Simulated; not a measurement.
`[SiH3][S][GaH][SiH3]` + `C[CH]1[AlH][SiH2]1` → `C[C@@H]1[AlH][Si@H]1[SiH3]` + `[SiH3][GaH][SH]`  (formal exchange of groups at the Si–S bond)

Isolated molecules relaxed with PBE0-D4/def2-TZVP; ΔE leaves out vibrations. CBS: MP2 limit from def2 TZ/QZ plus the TZ coupled-cluster correction, frozen cores. For Ga outer-core shells are correlated without core-valence functions, which leaves a few kJ/mol of doubt a bond. Scalar relativity is left out up to krypton. One conformer a species, not always the lowest.

```tsv
species	CCSD(T)/CBS(def2) energy (Eh)
`[SiH3][S][GaH][SiH3]`	-2904.12965
`C[CH]1[AlH][SiH2]1`	-611.34345
`C[C@@H]1[AlH][Si@H]1[SiH3]`	-901.62943
`[SiH3][GaH][SH]`	-2613.82650
```

(1) Work out ΔE.

Largest T1 diagnostic among the species: 0.014.

Answers

(1) ΔE = (-901.62943) + (-2613.82650) − (-2904.12965) − (-611.34345) = 0.01717 Eh = +0.47 eV.

In def2-TZVPP, CCSD(T) changes the Hartree–Fock value by −0.13 eV (the triples alone add −0.01 eV) and MP2 changes it by −0.04 eV. From PBE to PBE0 (25 % exact exchange), in def2-TZVPP and without D4, ΔE moves by +0.06 eV.

Wall times of runs on species here (8 to 14 atoms): PBE0-D4/def2-TZVPP single point (4 runs), 3.5 to 4.8 s each; CCSD(T)/def2-TZVPP single point (4 runs), 56 s to 8.5 min each. They ran on 2 to 4 threads of various Arm Neoverse and Intel Xeon processors. The hosts were shared, so the times are rough. The program was a development build.
